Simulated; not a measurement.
Sg2+, configuration [Rn] 5f14 6d(up 2, down 2) 7s(up 0, down 0) (spins set by hand, not the high-spin state). Calculated with a radial shooting solver on a logarithmic mesh with Libxc functionals: scalar-relativistic Kohn-Sham, PBE, spin-polarised, spherical densities, finite nucleus; Fermi nuclear charge, rms radius 5.97 fm (estimated from 0.836 A^(1/3) + 0.57 fm).

Radial electron density D(r) = 4 pi r^2 rho(r):

r (bohr),D(r) (e/bohr)
0.001408,69.03
0.001652,80.30
0.001923,91.88
0.002239,104.1
0.002627,117.2
0.003059,129.4
0.003589,141.2
0.004179,150.7
0.004904,158.1
0.005709,161.8
0.006699,161.8
0.007799,158.1
0.009079,151.9
0.01065,144.5
0.0124,139.3
0.01456,138.9
0.01695,146.0
0.01989,161.8
0.02315,182.3
0.02717,203.7
0.03163,216.4
0.03682,216.2
0.04321,202.3
0.0503,183.8
0.05903,172.7
0.06872,178.9
0.08064,199.3
0.09388,214.6
0.1102,207.8
0.1282,179.7
0.1493,150.9
0.1752,143.5
0.204,156.8
0.2394,164.3
0.2787,144.4
0.327,103.8
0.3807,72.86
0.4467,62.39
0.5201,63.77
0.6055,61.38
0.7105,50.78
0.8271,38.43
0.9707,27.97
1.13,20.80
1.326,14.80
1.544,10.02
1.812,6.120
2.109,3.594
2.455,2.015
2.881,1.036
3.354,0.5036
3.936,0.2033
4.582,0.07062
5.377,0.01773
6.26,0.003497
7.346,0.0004330

D(r) has 5 maxima, at r = 0.00618, 0.0340, 0.0977, 0.232, 0.537 bohr, and minima at 0.0135, 0.0605, 0.168, 0.454 bohr, inside which lie 1.79, 10.63, 30.29, 62.90 electrons.

Run time: the calculation behind this needed 0.59 s on one thread (processor not recorded).
